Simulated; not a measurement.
Results of a calculation; reference values are marked as such.
Species: Am3+. Configuration: [Rn] 5f5 7s1 (not the ground configuration). Level of theory: Dirac Kohn-Sham, BLYP, spin-unpolarised, spherical densities, finite nucleus; open shells fill j = l - 1/2 first; Fermi nuclear charge, rms radius 5.9048 fm (a radial shooting solver on a logarithmic mesh with Libxc functionals).

Normalised radial functions P(r) = r R(r) (large component), r in bohr:

r,5d3/2,5d5/2,5f7/2
0.002923,0.0009,0.0004,0.0000
0.004649,0.0027,0.0014,0.0000
0.007453,0.0081,0.0050,0.0000
0.01185,0.0239,0.0169,0.0003
0.01885,0.0672,0.0527,0.0014
0.03022,0.1733,0.1471,0.0069
0.04806,0.3611,0.3274,0.0297
0.07644,0.5195,0.5041,0.1048
0.1226,0.2652,0.3066,0.2822
0.1949,-0.4959,-0.4327,0.4806
0.31,-0.5930,-0.6264,0.3570
0.497,0.6816,0.5804,-0.3090
0.7904,1.2841,1.2773,-0.9174
1.257,0.5742,0.6210,-0.8615
2.015,0.0741,0.0891,-0.4245
3.205,0.0021,0.0029,-0.1091
5.098,0.0000,0.0000,-0.0103
8.173,0.0000,0.0000,-0.0002

5d3/2: eigenvalue -151.22 eV, 2 radial nodes at r = 0.146, 0.398 bohr, <r> = 0.805 bohr, 90 % of the charge inside 1.17 bohr. 5d5/2: eigenvalue -140.98 eV, 2 radial nodes at r = 0.152, 0.411 bohr, <r> = 0.833 bohr, 90 % of the charge inside 1.21 bohr. 5f7/2 (empty): eigenvalue -34.102 eV, 1 radial node at r = 0.412 bohr, <r> = 1.22 bohr, 90 % of the charge inside 1.92 bohr.

Time and hardware: the run behind this took 0.19 s on one thread (processor not recorded).
